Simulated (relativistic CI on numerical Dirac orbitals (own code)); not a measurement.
## Sensitivity of the levels of Mc43+ to α and to the nuclear radius

Computed by Dirac-Coulomb-Breit CI, orbitals from a KLI potential per configuration, derivatives by finite differences, unscaled Slater integrals, QED left out (own radial code, finite nucleus).

Configurations in the expansion (outside the closed core [Kr] 4d10 4f14 5s2): 5p6.5d4, 5p6.5d3.5f, 5p5.5d5, 5p6.5d2.5f2, 5p6.5d2.6s2. Levels of other configurations are missing.

With x = (α/α₀)² − 1 an excitation energy changes as ω = ω₀ + qx; K = 2q/ω₀ is the relative enhancement. Terms are leading LS components, so labels can repeat. The field-shift factor is F = δν/δ⟨r²⟩ for the transition from the lowest level.

Lowest level 5p6.5d4 3P_0.

| Level | ω₀ (cm⁻¹) | q (cm⁻¹) | F (GHz/fm²) |
| --- | --- | --- | --- |
| 5p6.5d4 5D_1 | 351859 | 386400 | 188 |
| 5p6.5d4 3F_4 | 391711 | 385200 | 193 |
| 5p6.5d4 5D_2 | 399824 | 389700 | 195 |
| 5p6.5d4 3F_3 | 408803 | 388300 | 196 |
| 5p6.5d4 5D_2 | 728254 | 769200 | 378 |
| 5p6.5d4 5D_0 | 729141 | 772400 | 380 |
| 5p6.5d4 3H_4 | 742470 | 772800 | 381 |
| 5p6.5d4 5D_3 | 745734 | 773400 | 382 |
| 5p6.5d4 3H_5 | 760378 | 770700 | 383 |
| 5p6.5d4 3D_1 | 771372 | 774400 | 385 |
| 5p6.5d4 1I_6 | 772548 | 770500 | 384 |
| 5p6.5d4 3F_3 | 779661 | 769800 | 385 |
| 5p6.5d4 3G_4 | 786133 | 772200 | 386 |
| 5p6.5d4 3F_2 | 788079 | 772600 | 387 |
| 5p6.5d4 3F_2 | 821373 | 772400 | 393 |
| 5p6.5d4 3F_4 | 838579 | 773900 | 394 |
| 5p6.5d4 1D_2 | 874682 | 777500 | 400 |
| 5p6.5d4 1S_0 | 922322 | 782100 | 409 |
| 5p6.5d4 5D_4 | 1119487 | 1.158e+06 | 573 |
| 5p6.5d4 3F_3 | 1121009 | 1.157e+06 | 573 |
| 5p6.5d4 3D_1 | 1134222 | 1.157e+06 | 574 |
| 5p6.5d4 3G_5 | 1145168 | 1.159e+06 | 576 |
| 5p6.5d4 3H_6 | 1149314 | 1.158e+06 | 576 |

At this charge energies of transitions that change n are usually good to better than 1 %, and those within a shell (Δn = 0) to a few per cent.

(1) Which transition from the lowest level has the largest |K|?

Answers

(1) 5p6.5d4 5D_1 at 351859 cm⁻¹, K = 2.2.
